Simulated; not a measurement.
This singlet lies 1.59 eV below the relaxed triplet at the level B3LYP/cc-pVTZ // PBE0-D3(BJ)/def2-TZVP.

A geometry relaxed with PBE0-D3(BJ)/def2-TZVP, charge 0, multiplicity 1:

```xyz
7

C     -0.0187    -0.1593    -0.3775
Cl     2.9600    -0.3767    -0.8634
H     -0.0622    -0.7063    -1.3169
H     -1.1340     0.7328     1.1836
Si     1.5491     0.3694     0.4892
H     -2.1409    -0.0472    -0.1488
C     -1.1533     0.1873     0.2406
```

**Question.** Write the SMILES of this molecule.

**Answer.** `C=C[Si]Cl`
